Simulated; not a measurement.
Computed with an electronic-structure code on PBE0-D4/def2-TZVP structures; ΔE is electronic, products minus reactants. CCSD(T)/CBS adds triple-zeta CCSD(T) − MP2 to the extrapolated MP2 energy (def2 sets, frozen cores). This one scheme is used for every species. Functionals use def2-TZVPP. B3LYP here is the variant with VWN-RPA as its local correlation; programs differ in this. HSE06 is defined as in plane-wave codes. One conformer a species, not always the lowest.

Consider the formal loss of a carbene: `NB(O)NCF` → `[CH]F` + `NB(N)O`.

CCSD(T)/CBS gives +3.83 eV.

Question: Another level gave +4.06 eV. Which?
A. HSE06/def2-TZVPP
B. r2SCAN0-D4/def2-TZVPP
C. B3LYP-D4/def2-TZVPP
D. B3LYP/def2-TZVPP

Answer: A. HSE06 4.06, B3LYP-D4 3.87, r2SCAN0-D4 4.13, B3LYP 3.76 eV.

Largest T1 diagnostic among the species: 0.018.

In def2-TZVPP, CCSD(T) changes the Hartree–Fock value by +0.43 eV (the triples alone add +0.04 eV) and MP2 changes it by +0.70 eV. From BLYP to BHLYP (50 % exact exchange), in def2-TZVPP and without D4, ΔE moves by +0.22 eV.

CCSD(T)/CBS has its own doubt, a few kJ/mol and more with outer-core shells, so smaller differences from it don't rank the levels.

Wall-clock times of runs on species here (3 to 12 atoms): PBE0-D4/def2-TZVPP single point (3 runs), 0.71 to 2.6 s each; PBE0-D4/def2-TZVP vibrational analysis (3 runs), 5.5 s to 1.8 min each. They ran on 2 to 4 threads of Intel Xeon 6975P-C (where recorded). Some hosts were shared, and the program was a development build.
